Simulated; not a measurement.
Task: The table gives one normalised radial function P(r) = r R(r) of Bh3+ in [Rn] 5f14 6d2.5 7s1.5 (r in bohr). All-electron calculation, scalar-relativistic Kohn-Sham, SCAN, spin-unpolarised, spherical densities, finite nucleus; meta-GGA in the generalised Kohn-Sham scheme; Fermi nuclear charge, rms radius 5.97 fm (estimated from 0.836 A^(1/3) + 0.57 fm). Program: a radial shooting solver on a logarithmic mesh with Libxc functionals.

r	P
0.001867	0.1563
0.002174	0.1636
0.002531	0.1694
0.002946	0.1733
0.003458	0.1746
0.004025	0.1723
0.004686	0.1657
0.005455	0.1538
0.006402	0.1346
0.007453	0.1091
0.008676	0.0760
0.0101	0.0352
0.01176	-0.0127
0.0138	-0.0688
0.01606	-0.1242
0.0187	-0.1769
0.02177	-0.2202
0.02534	-0.2462
0.02974	-0.2456
0.03462	-0.2106
0.04031	-0.1384
0.04693	-0.0316
0.05463	0.0974
0.06411	0.2313
0.07463	0.3234
0.08688	0.3460
0.1011	0.2741
0.1177	0.1065
0.1382	-0.1361
0.1609	-0.3548
0.1873	-0.4727
0.218	-0.4201
0.2538	-0.1842
0.2978	0.1884
0.3467	0.5223
0.4037	0.6767
0.4699	0.5581
0.5471	0.1806
0.642	-0.3548
0.7474	-0.8265
0.8701	-1.1255
1.013	-1.1896
1.189	-1.0397
1.384	-0.7830
1.611	-0.5118
1.875	-0.2922
2.183	-0.1439
2.562	-0.0573
2.983	-0.0199
3.472	-0.0056
4.042	-0.0012
4.706	-0.0002
5.522	0.0000
6.429	0.0000
7.484	0.0000

Which n and l does it have? It may be an empty orbital.

Result: n = 6, l = 0: the number of nodes gives n - l - 1 = 5, the rise at small r (about r^(l+1), flatter next to the nucleus through relativity) gives l, and the extent must fit the shell. The curve is that of 6s. 6s: eigenvalue -128.84 eV, 5 radial nodes at r = 0.0113, 0.0488, 0.127, 0.276, 0.579 bohr, <r> = 1.06 bohr, 90 % of the charge inside 1.49 bohr.

The calculation behind this took 0.23 s (wall time) on one thread (processor not recorded).
